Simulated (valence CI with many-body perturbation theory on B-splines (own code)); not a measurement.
**E1 line list for Lv CII**

Computed by relativistic CI+MBPT: five valence electrons over a frozen Dirac-Fock core [Ne], radial functions for each j: 9 s, 9 p, 8 d, 6 f, 3 g, 1 h, with the one-electron correlation potential Σ1 (screened to all orders), the two-electron term Σ2, the three-electron term Σ3, Breit, model QED; selected single and double excitations, second order for the rest (own B-spline code, finite nucleus).

The last digits are not significant, and no measured levels were compared; by estimate large intervals hold to a few tenths of a per cent, small ones and those within an open d or f shell to about a per cent. Among the levels kept, up to 630 cm⁻¹ of a level comes from second order outside the variational space, and about a tenth of that is noise between levels of different J, which matters for small intervals. The start configuration was taken from a lighter ion of the sequence.

Lines 1 to 50 of 223 in falling wavelength, among levels below 42994 × 10³ cm⁻¹, chosen from the strongest by gf and those to the six lowest levels. Wavelengths and rates use the calculated energies. Electric multipoles are in the length gauge, E1 and E2 with the static RPA response of the core. Weak lines are less certain than strong ones. Lines between different terms over intervals too small for the method are left out, as are lines whose strength nearly cancels.

Levels are named by their leading jj configuration (3d3/2^4 stands for four electrons in 3d with j = 3/2), which in mixed levels can hold well under half, so a name can repeat and another be missing. Letters in brackets count levels of one name in rising energy.

```
λ vac (Å)                               Upper                               Lower   A (s⁻¹)  log gf  Branch %
    53.59  (3s 3p1/2^2 3p3/2 3d3/2) J=5/2 [a]  (3s^2 3p1/2 3p3/2 3d3/2) J=3/2 [b]  3.81e+09   -2.01       0.4
    49.39          (3s 3p1/2^2 3d3/2^2) J=5/2          (3s^2 3p1/2 3d3/2^2) J=3/2  1.31e+10   -1.54       2.1
    44.34  (3s 3p1/2^2 3p3/2 3d3/2) J=3/2 [b]  (3s^2 3p1/2 3p3/2 3d3/2) J=3/2 [b]  8.80e+09   -1.98       0.0
    43.79      (3s 3p1/2^2 3p3/2 3d3/2) J=7/2  (3s^2 3p1/2 3p3/2 3d3/2) J=5/2 [b]  2.09e+10   -1.32       4.1
    40.61          (3s 3p1/2^2 3d3/2^2) J=1/2          (3s^2 3p1/2 3d3/2^2) J=1/2  5.14e+10   -1.59      14.5
    40.15  (3s 3p1/2^2 3p3/2 3d3/2) J=1/2 [b]  (3s^2 3p1/2 3p3/2 3d3/2) J=1/2 [b]  2.14e+10   -1.99       0.0
    38.62      (3s 3p1/2^2 3p3/2 3d5/2) J=9/2      (3s^2 3p1/2 3p3/2 3d5/2) J=9/2  2.91e+10   -1.19      27.8
    38.35  (3s 3p1/2^2 3p3/2 3d5/2) J=7/2 [a]  (3s^2 3p1/2 3p3/2 3d5/2) J=7/2 [b]  2.10e+10   -1.43       0.3
    38.24          (3s 3p1/2^2 3d3/2^2) J=3/2          (3s^2 3p1/2 3d3/2^2) J=5/2  1.44e+10   -1.90       5.9
    37.95          (3s 3p1/2^2 3p3/2^2) J=5/2          (3s^2 3p1/2 3p3/2^2) J=5/2  2.63e+10   -1.47       0.1
    37.69  (3s 3p1/2^2 3p3/2 3d3/2) J=5/2 [a]      (3s^2 3p1/2 3p3/2 3d3/2) J=7/2  6.12e+09   -2.11       0.6
    37.39  (3s 3p1/2^2 3p3/2 3d5/2) J=7/2 [a]  (3s^2 3p1/2 3p3/2 3d5/2) J=5/2 [b]  3.29e+10   -1.26       0.4
    37.12          (3s^2 3p1/2 3d3/2^2) J=5/2  (3s^2 3p1/2 3p3/2 3d3/2) J=3/2 [b]  9.10e+09   -1.95       0.0
    36.60          (3s 3p1/2^2 3p3/2^2) J=3/2          (3s^2 3p1/2 3p3/2^2) J=1/2  1.39e+08   -3.95       0.0
    36.55  (3s 3p1/2^2 3p3/2 3d3/2) J=3/2 [a]  (3s^2 3p1/2 3p3/2 3d3/2) J=3/2 [a]  1.67e+10   -1.87       0.2
    36.51      (3s 3p1/2^2 3p3/2 3d5/2) J=9/2  (3s^2 3p1/2 3p3/2 3d5/2) J=7/2 [a]  6.05e+10   -0.92      57.9
    36.48  (3s 3p1/2^2 3p3/2 3d3/2) J=3/2 [a]  (3s^2 3p1/2 3p3/2 3d3/2) J=1/2 [a]  1.05e+10   -2.08       0.1
    36.20          (3s 3p1/2^2 3p3/2^2) J=5/2          (3s^2 3p1/2 3p3/2^2) J=3/2  4.70e+10   -1.26       0.1
    36.15  (3s 3p1/2^2 3p3/2 3d5/2) J=5/2 [a]  (3s^2 3p1/2 3p3/2 3d5/2) J=5/2 [a]  4.25e+10   -1.30       0.2
    36.09          (3s 3p1/2^2 3d3/2^2) J=5/2          (3s^2 3p1/2 3d3/2^2) J=5/2  3.87e+10   -1.34       6.2
    35.88  (3s 3p1/2^2 3p3/2 3d5/2) J=7/2 [b]  (3s^2 3p1/2 3p3/2 3d5/2) J=7/2 [b]  8.26e+09   -1.89       0.0
    35.86  (3s 3p1/2^2 3p3/2 3d3/2) J=1/2 [a]  (3s^2 3p1/2 3p3/2 3d3/2) J=3/2 [a]  3.64e+10   -1.85       3.3
    35.80  (3s 3p1/2^2 3p3/2 3d3/2) J=1/2 [a]  (3s^2 3p1/2 3p3/2 3d3/2) J=1/2 [a]  3.36e+10   -1.89       3.0
    35.70  (3s 3p1/2^2 3p3/2 3d3/2) J=5/2 [a]  (3s^2 3p1/2 3p3/2 3d3/2) J=5/2 [a]  4.28e+10   -1.31       4.2
    35.53      (3s 3p1/2^2 3p3/2 3d3/2) J=7/2      (3s^2 3p1/2 3p3/2 3d3/2) J=7/2  4.40e+10   -1.18       8.6
    35.51  (3s 3p1/2^2 3p3/2 3d5/2) J=5/2 [a]  (3s^2 3p1/2 3p3/2 3d5/2) J=3/2 [a]  5.86e+10   -1.18       0.2
    35.44  (3s 3p1/2^2 3p3/2 3d3/2) J=3/2 [a]  (3s^2 3p1/2 3p3/2 3d3/2) J=5/2 [a]  3.53e+10   -1.58       0.5
    35.40          (3s 3p1/2^2 3p3/2^2) J=1/2          (3s^2 3p1/2 3p3/2^2) J=1/2  7.83e+10   -1.53       0.2
    35.04  (3s 3p1/2^2 3p3/2 3d5/2) J=7/2 [b]  (3s^2 3p1/2 3p3/2 3d5/2) J=5/2 [b]  2.16e+10   -1.50       0.0
    34.94      (3s 3p1/2^2 3p3/2 3d5/2) J=1/2  (3s^2 3p1/2 3p3/2 3d5/2) J=3/2 [b]  7.81e+10   -1.54       1.5
    34.91  (3s 3p1/2^2 3p3/2 3d5/2) J=3/2 [b]      (3s^2 3p1/2 3p3/2 3d5/2) J=1/2  5.08e+10   -1.43       0.1
    34.66  (3s 3p1/2^2 3p3/2 3d5/2) J=3/2 [b]  (3s^2 3p1/2 3p3/2 3d5/2) J=3/2 [b]  6.74e+10   -1.31       0.1
    34.11  (3s 3p1/2^2 3p3/2 3d3/2) J=1/2 [a]          (3s 3p1/2^2 3p3/2^2) J=1/2  3.37e+10   -1.93       3.0
    33.92  (3s 3p1/2^2 3p3/2 3d5/2) J=3/2 [a]  (3s^2 3p1/2 3p3/2 3d5/2) J=5/2 [a]  8.09e+10   -1.25       0.4
    33.90          (3s^2 3p1/2 3d3/2^2) J=5/2  (3s^2 3p1/2 3p3/2 3d3/2) J=5/2 [b]  3.37e+10   -1.46       0.0
    33.89  (3s 3p1/2^2 3p3/2 3d3/2) J=5/2 [a]          (3s 3p1/2^2 3p3/2^2) J=3/2  3.70e+10   -1.42       3.6
    33.76      (3s 3p1/2^2 3p3/2 3d3/2) J=7/2  (3s^2 3p1/2 3p3/2 3d3/2) J=5/2 [a]  1.26e+10   -1.76       2.5
    33.75  (3s^2 3p1/2 3p3/2 3d3/2) J=1/2 [a]          (3s^2 3p1/2 3p3/2^2) J=1/2  3.03e+10   -1.98       2.2
    33.70  (3s^2 3p1/2 3p3/2 3d3/2) J=3/2 [a]          (3s^2 3p1/2 3p3/2^2) J=1/2  9.67e+09   -2.18       0.0
    33.69  (3s 3p1/2^2 3p3/2 3d5/2) J=5/2 [b]  (3s^2 3p1/2 3p3/2 3d5/2) J=7/2 [b]  4.78e+10   -1.31       0.2
    33.66  (3s 3p1/2^2 3p3/2 3d5/2) J=7/2 [a]      (3s^2 3p1/2 3p3/2 3d5/2) J=9/2  2.05e+10   -1.56       0.3
    33.65  (3s 3p1/2^2 3p3/2 3d3/2) J=3/2 [a]          (3s 3p1/2^2 3p3/2^2) J=3/2  2.49e+10   -1.77       0.4
    33.64          (3s 3p1/2^2 3p3/2^2) J=3/2          (3s^2 3p1/2 3p3/2^2) J=5/2  5.96e+10   -1.39       0.1
    33.35  (3s 3p1/2^2 3p3/2 3d5/2) J=3/2 [a]  (3s^2 3p1/2 3p3/2 3d5/2) J=3/2 [a]  2.20e+10   -1.83       0.1
    33.30          (3s 3p1/2^2 3d3/2^2) J=3/2  (3s 3p1/2^2 3p3/2 3d3/2) J=5/2 [b]  1.06e+11   -1.15      43.7
    33.06  (3s^2 3p1/2 3d3/2 3d5/2) J=7/2 [a]  (3s^2 3p1/2 3p3/2 3d5/2) J=7/2 [b]  1.64e+10   -1.67       0.2
    32.95  (3s 3p1/2^2 3p3/2 3d5/2) J=5/2 [b]  (3s^2 3p1/2 3p3/2 3d5/2) J=5/2 [b]  3.85e+10   -1.42       0.2
    32.35  (3s^2 3p1/2 3d3/2 3d5/2) J=7/2 [a]  (3s^2 3p1/2 3p3/2 3d5/2) J=5/2 [b]  8.03e+09   -2.00       0.1
    32.32  (3s 3p1/2^2 3p3/2 3d3/2) J=5/2 [b]      (3s^2 3p1/2 3p3/2 3d3/2) J=7/2  1.03e+11   -1.01       0.2
    32.25          (3s 3p1/2^2 3p3/2^2) J=3/2          (3s^2 3p1/2 3p3/2^2) J=3/2  4.63e+10   -1.54       0.1
```

The calculation behind this took 2.7 min (wall time) on one thread of Arm Neoverse V1. The host was shared, so the time is rough.
